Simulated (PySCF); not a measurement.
Deuteron quadrupole couplings in `FC(F)(F)OC[SiH3]`

C₂H₅F₃OSi.
Cartesian coordinates in Å at the GFN2-xTB level; atoms count from 1:
```
atom  x, y, z in Å
F1    -2.3614    1.0049   -0.0915
C2    -1.8712   -0.1120    0.4848
F3    -2.2847   -1.1197   -0.3111
F4    -2.5071   -0.2548    1.6430
O5    -0.5751   -0.0859    0.6840
C6     0.2285    0.0669   -0.5093
Si7    2.0409    0.0643    0.1080
H8    -0.0485    0.9987   -1.0080
H9     0.0124   -0.7578   -1.1924
H10    2.2046    1.1876    1.0253
H11    2.8752    0.2199   -1.0846
H12    2.2877   -1.2128    0.7698
```

Level: PBE0/pcSseg-1 (PySCF, non-relativistic); Q(2H) = 0.00286 b; rigid geometry, the same for H and D, with no vibrational averaging.

Q: Tabulate Vzz, the asymmetry η and χzz = 234.96 MHz × Q × Vzz for every hydrogen position.

A: 
| atom | bonded to | bond length (Å) | Vzz (au) | η | χzz (kHz) |
| --- | --- | --- | --- | --- | --- |
| H8 | C6 | 1.092 | 0.2954 | 0.11 | 199 |
| H9 | C6 | 1.093 | 0.2954 | 0.11 | 198 |
| H10 | Si7 | 1.459 | 0.1641 | 0.02 | 110 |
| H11 | Si7 | 1.464 | 0.1611 | 0.02 | 108 |
| H12 | Si7 | 1.460 | 0.1641 | 0.02 | 110 |

Q: Average by the element that carries the hydrogen.

A: on C: 199 kHz over 2 positions, mean bond length 1.093 Å; on Si: 110 kHz over 3 positions, mean bond length 1.461 Å.

Q: Give the 2H NMR doublet splittings at H10 for a magnetic field along the z, y and x axes of the gradient: 3χ/2, 3χ(1 + η)/4, 3χ(1 − η)/4.

A: With |χ| = 110.3 kHz and η = 0.015: 165, 84 and 81 kHz, to first order and without motion.

The structure is a single GFN2-xTB conformer in the gas phase; no vibrational or solvent corrections. GFN2-xTB bond lengths can be off by several hundredths of an ångström, more for odd bonds, and the gradients follow them. The basis is small and wasn't made for field gradients, so the couplings can be 20 % off.

The run behind these numbers computed NMR shieldings as well. The run took 30 s of wall time on one thread, Arm Neoverse N1 (aarch64), shared host with 64 logical CPUs at a one-minute load of 55, and the process peaked at 0.71 GiB of memory.
